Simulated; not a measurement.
Values are calculated unless marked as measured or tabulated.
No XXIV, configuration [Xe] 4f14 5d10 6s1.

Level of theory: Dirac Kohn-Sham, PBE, spin-unpolarised, spherical densities, point nucleus (a radial shooting solver on a logarithmic mesh with Libxc functionals).

Energy parts (eV):
part                       energy
total                  -996714.92
kinetic                1315817.83
electron-nucleus      -2616337.84
Hartree                 319057.33
exchange-correlation    -15252.23

Orbitals (lengths in bohr, moments of r in powers of bohr; r(90%) holds 90 % of the orbital's charge):
| orbital | occ. | eigenvalue (eV) | r(90%) | <r> |
|---|---|---|---|---|
| 1s1/2 | 2 | -150569.4 | 0.0217 | 0.01157 |
| 2s1/2 | 2 | -29747.98 | 0.0763 | 0.04770 |
| 2p1/2 | 2 | -28771.15 | 0.0654 | 0.03802 |
| 2p3/2 | 4 | -22272.08 | 0.0810 | 0.04975 |
| 3s1/2 | 2 | -8167.309 | 0.185 | 0.1250 |
| 3p1/2 | 2 | -7728.444 | 0.178 | 0.1168 |
| 3p3/2 | 4 | -6189.636 | 0.207 | 0.1377 |
| 3d3/2 | 4 | -5534.194 | 0.184 | 0.1180 |
| 3d5/2 | 6 | -5244.193 | 0.191 | 0.1239 |
| 4s1/2 | 2 | -2605.892 | 0.385 | 0.2689 |
| 4p1/2 | 2 | -2403.429 | 0.386 | 0.2658 |
| 4p3/2 | 4 | -1979.129 | 0.440 | 0.3049 |
| 4d3/2 | 4 | -1670.104 | 0.440 | 0.2977 |
| 4d5/2 | 6 | -1595.605 | 0.455 | 0.3087 |
| 4f5/2 | 6 | -1189.927 | 0.443 | 0.2894 |
| 4f7/2 | 8 | -1168.793 | 0.450 | 0.2945 |
| 5s1/2 | 2 | -1011.754 | 0.748 | 0.5333 |
| 5p1/2 | 2 | -925.7332 | 0.770 | 0.5453 |
| 5p3/2 | 4 | -804.7890 | 0.863 | 0.6141 |
| 5d3/2 | 4 | -677.4008 | 0.920 | 0.6459 |
| 5d5/2 | 6 | -657.5925 | 0.945 | 0.6647 |
| 6s1/2 | 1 | -514.6486 | 1.32 | 0.9595 |

The highest occupied level is 6s1/2 at -514.65 eV. The density falls to 0.001 e/bohr^3 at r = 1.78 bohr. For comparison, the ionisation energy in NIST's Atomic Spectra Database is 520 eV (theoretical). In exact Kohn-Sham theory the highest level is minus the ionisation energy, but local and semilocal functionals leave it too shallow, through self-interaction and a potential that decays too fast; potentials with the right tail come closer.

Beside tabulated values, note that spin-unpolarised runs miss the spin-polarisation part of the exchange energy of open shells.

Timing: the calculation behind this took 0.19 s of wall time on one thread (processor not recorded).
